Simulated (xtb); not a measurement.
CHO, doublet, from a rough starting geometry.

Input for xtb:
```
$ xtb mol.xyz --gfn 2 --uhf 1 --opt vtight --json

# file mol.xyz
3

C      0.35008726     0.21878387    -0.00827798
O      0.32133658    -1.07185967    -0.03462519
H     -0.62637670     0.87354000     0.02114745
```

### Question
What does this run give for the dipole moment, total energy at the end of the optimisation?

### Answer

```json
{
  "dipole_moment": "1.67 D",
  "total_energy_at_the_end_of_the_optimisation": "-6.5952 Eh"
}
```
